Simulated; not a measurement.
Reactions of `C[SiH2][Te]B(O)O`.

Computed with an electronic-structure code on PBE0-D4/def2-TZVP structures; ΔE is electronic, products minus reactants. CBS: MP2 limit from def2 TZ/QZ plus the TZ coupled-cluster correction, frozen cores. This one scheme is used for every species, atoms too. Double bonds are as drawn, so ΔE can hold a change between cis and trans. Functionals use def2-TZVPP. No spin–orbit coupling; open shells (•) take unrestricted orbitals. Spin–orbit coupling would lower the free atoms: a little for B, C, O, Si; strongly for Te. Elements past krypton have def2 core potentials. Bonds to Sn, Te are less sure, by a few kJ/mol each and by 10 to 20 or more in all where they break to atoms, as the def2 sets lack core-valence functions. One conformer a species, not always the lowest.

```csv
reaction,ωB97M-V (kJ/mol)
`C[SiH2][Te]B(O)O` → `[CH2]` (triplet) + `OB(O)[Te][SiH3]`,484
`C[SiH2][Te]B(O)O` + `FC(F)F` → `OB(O)[Te]C(F)(F)F` + `C[SiH3]`,111
`C[SiH2][Te]B(O)O` → B• + C• + 7 H• + 2 O• + Si• + Te•,4836
`C[SiH2][Te]B(O)O` + H₂ → `OB(O)[Te][SiH3]` + CH₄,-22
`C[SiH2][Te]B(O)O` + `C=CCO` → `C=CCOB(O)O` + `C[SiH2][TeH]`,-85
`C[SiH2][Te]B(O)O` + `CC(=O)O` → `C[SiH2]OC(C)=O` + `OB(O)[TeH]`,-18
`C[SiH2][Te]B(O)O` + `C[S][Sn][OH]` → `C[O][Sn][S]C` + `OB(O)[Te][SiH3]`,112
`C[SiH2][Te]B(O)O` + `CCC` → `CC(C)[Te]B(O)O` + `C[SiH3]`,96
`C[SiH2][Te]B(O)O` + `O[SiH2]F` → `C[SiH2]O[SiH2]F` + `OB(O)[TeH]`,-43
`C[SiH2][Te]B(O)O` + `F/C=C/F` → `C[SiH2]/C(F)=C\F` + `OB(O)[TeH]`,64
```

Question: Give the CCSD(T)/CBS values in the same order. (An estimate is asked.)

Answer: The calculation gave: 482, 120, 4849, -21, -80, -15, 113, 91, -39, 70 kJ/mol.

Largest T1 diagnostic: 0.016, for `C[O][Sn][S]C`.

Wall times of runs on species here (2 to 16 atoms): PBE0-D4/def2-TZVPP single point (22 runs), 0.05 to 7 s each on 2 to 4 threads, plus one NVIDIA H100 GPU for 5 of the runs; PBE0-D4/def2-TZVP vibrational analysis (16 runs), 0.15 s to 4.7 min each on 2 to 4 threads, plus one NVIDIA H100 GPU for one of the runs. They ran on various AMD EPYC, Arm Neoverse and Intel Xeon processors (where recorded). Some hosts and some GPUs were shared, so the times are rough. The program was a development build.
